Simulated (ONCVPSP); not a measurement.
**plutonium (Pu), ONCV: configuration errors across variants**

plutonium, optimised norm-conserving Vanderbilt (ONCV), made with ONCVPSP 4.0.1 (BLYP, scalar-relativistic). Core [Xe] 4f14 5d10, reference 5f5.5 6s2 6p6 6d0.5 7s2. Waves: 6s+7s: rc 2.70 bohr, ncon 4, nbas 9, qcut 4.6 1/bohr, 2 projectors; 6p: rc 2.80 bohr, ncon 4, nbas 7, qcut 3.9 1/bohr, 2 projectors, debl 0.6 Ha; 6d: rc 3.25 bohr, ncon 4, nbas 9, qcut 3.8 1/bohr, 2 projectors, debl 0.8 Ha; 5f: rc 1.65 bohr, ncon 4, nbas 8, qcut 10.2 1/bohr, 2 projectors, debl 3.3 Ha. Local part: polynomial inside 1.60 bohr (lpopt 5, dvloc0 6 Ha). Core correction: none.

In the p channel the program set the typed energies aside and used -0.857, 0.250 Ha.

All-electron excitation energies from the reference (eV): (1) 5f6 6s2 6p6 6d0 7s2 -0.573; (2) 5f6 6s2 6p6 6d0 7s1 5.724; (3) 5f6 6s2 6p6 6d0 7s0 17.555; (4) 5f7 6s2 6p6 6d0 7s0 8.025.

Errors AE − PS in meV (a dash: test not solved or not reliable):

```csv
change,(1),(2),(3),(4),bound ghosts,GHOST(+) flags above zero
base,-18,-14,-11,+15,none,none
d: rc 2.8,-17,-13,-10.0,+18,none,none
d: rc 3.2,-17,-14,-10,+16,none,none
d: rc 3.68,-19,-16,-12,+10,none,d
d: rc 4.18,-23,-19,-13,-1.0,none,none
d: rc 4.7,-28,-22,-13,-16,none,none
```

Question: Give the same row for: d: rc 2.3.

Answer: -17, -14, -10, +16; bound ghosts: none; GHOST(+) flags above zero: none.

Time and hardware: 7 timed runs behind this took 5.6 to 6.3 s of wall time each (median 5.8 s), on one thread (processor not recorded).
